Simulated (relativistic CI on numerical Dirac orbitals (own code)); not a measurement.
Radial Dirac CI calculation of No+.

Command:

```sh
python run_levels.py task.json out
```

Input:

```
atom No  Z=102  charge=1  electrons=101
nucleus A=259  rms_radius_fm=589.8924
hamiltonian dirac-coulomb  breit=on  qed=on  c_scale=1
orbitals kli  potential=per-configuration
slater_scale 1
correlation none
mixing on
grid step=0.0125 r_max=161.8
scf mixing=0.4 start=green max_iterations=57 tolerance=2e-08 node_fill=0.05
configurations
  [Rn] 5f14 7s
  [Rn] 5f14 7p
end
```

Output:

```
SCF 1: [Rn] 5f14 7s
 iter      energy (Ha)   residual   last orbital (Ha)
    1    -29801.054616   2.21e+00     -0.48219
    2    -29822.369482   5.15e-01     -0.36138
    3    -29823.114263   2.02e-01     -0.33692
    4    -29823.285281   9.48e-02     -0.32776
    5    -29823.287375   8.63e-03     -0.32455
    6    -29823.286334   1.03e-02     -0.32387
    7    -29823.287592   4.57e-03     -0.32395
    8    -29823.288636   8.46e-04     -0.32397
    9    -29823.288521   7.91e-05     -0.32394
   10    -29823.288502   3.35e-05     -0.32393
   11    -29823.288508   5.64e-07     -0.32393
   12    -29823.288508   8.92e-09     -0.32393
SCF 2: [Rn] 5f14 7p
 iter      energy (Ha)   residual   last orbital (Ha)
    1    -29800.978871   2.24e+00     -0.42469
    2    -29822.337666   5.14e-01     -0.31115
    3    -29823.071253   2.03e-01     -0.28921
    4    -29823.243287   9.42e-02     -0.28027
    5    -29823.243707   9.18e-03     -0.27743
    6    -29823.243132   1.04e-02     -0.27666
    7    -29823.244151   5.85e-03     -0.27670
    8    -29823.245519   9.73e-04     -0.27670
    9    -29823.245373   5.33e-05     -0.27667
   10    -29823.245358   3.67e-05     -0.27666
   11    -29823.245364   8.47e-07     -0.27666
   12    -29823.245364   7.39e-08     -0.27666
   13    -29823.245364   5.78e-09     -0.27666
orbital energies (Ha): 5d3/2 -6.5608  5d5/2 -5.9426  5f5/2 -0.8826  5f7/2 -0.7849  6s -1.3623  6p1/2 -1.4904  6p3/2 -1.2552  7s -0.3239
configuration averages (Ha): Dirac-Coulomb, Breit, QED
  7s                          -29823.288508   31.209635   10.702414
  7p                          -29823.245364   31.209741   10.702371
levels: no., configuration, term, J, E (cm-1), weight
   1 7s                     2S   1/2              0.0  1.00
   2 7p                     2P*  1/2           7422.0  1.00
   3 7p                     2P*  3/2          10513.3  1.00
lowest total energy -29781.376459 Ha
end: converged
```

Against the reference input this run has: nuclear radius 589.8924 fm. The reference run ends at -36645.646408 Ha with Breit and QED terms. The iteration limit was 57 against 150. With a changed speed of light or nuclear radius the levels are not those of the real ion, and the QED model is not rescaled. This setting is bad on purpose; its numbers may not be properties of the ion.

With so few configurations and no correlation, terms lie too far apart (by 10 to 50 % or more near neutrality), their order can be wrong, and levels of other configurations are missing.

Run time about 0.33 s of CPU on one thread of Neoverse-V2 (shared host).
